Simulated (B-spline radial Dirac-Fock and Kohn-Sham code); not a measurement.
## Th⁺: non-radiative channels of the M3 vacancy

System: Th⁺, configuration 1s2 2s2 2p6 3s2 3p6 3d10 4s2 4p6 4d10 4f14 5s2 5p6 5d10 6s2 6p6 6d1 7s2, inside a Watson sphere of charge -1 and radius 2.4 Å (a model of the Madelung potential; inside it an electron's potential energy is raised by 6.0 eV).

The computed values come from a radial B-spline solver: one-electron (LDA, Dirac) transition rates at Dirac-Fock energies. Kinetic energies are configuration averages from the vacuum level; the two-hole energies are estimated from single-hole states.

| transition | kinetic energy (eV) | width (meV) | share (%) |
| --- | --- | --- | --- |
| M3-M4N6 | 161.3 | 200 | 1.9 |
| M3-M4N7 | 169.1 | 288 | 2.8 |
| M3-M5N6 | 317.8 | 2640 | 25.6 |
| M3-M5N7 | 329.2 | 3210 | 31.2 |
| M3-M4O3 | 336.8 | 130 | 1.3 |
| M3-M5O1 | 383.6 | 285 | 2.8 |
| M3-M5O2 | 447.1 | 296 | 2.9 |
| M3-M5O3 | 495.5 | 322 | 3.1 |
| M3-M5O4 | 592.7 | 104 | 1.0 |
| M3-M5O5 | 600.2 | 153 | 1.5 |
| M3-M5P1 | 649.4 | 58.4 | 0.6 |
| M3-M5P2 | 671.0 | 53.0 | 0.5 |
| M3-M5P3 | 680.3 | 55.4 | 0.5 |
| M3-N1N3 | 1699.3 | 79.7 | 0.8 |
| M3-N2N3 | 1853.8 | 101 | 1.0 |
| M3-N3N3 | 2058.3 | 128 | 1.2 |
| M3-N3N4 | 2313.1 | 193 | 1.9 |
| M3-N3N5 | 2353.9 | 250 | 2.4 |
| M3-N2N7 | 2490.2 | 64.9 | 0.6 |
| M3-N3N6 | 2686.6 | 187 | 1.8 |
| M3-N3N7 | 2696.8 | 214 | 2.1 |
| M3-N4N7 | 2950.3 | 59.3 | 0.6 |
| M3-N6N7 | 3323.9 | 219 | 2.1 |
| M3-N7N7 | 3334.2 | 87.2 | 0.8 |

Coster-Kronig rates are the weakest part of this model and often come out 1.5 to 2.5 times too large. The listed channels hold 91 % of the non-radiative rate. Summed by principal shells, of 10.3 eV in all: MMN 61.5 %, MNN 17.8 %, MMO 13.9 %, MNO 3.8 %, MMP 2.0 %, MNP 0.5 %.
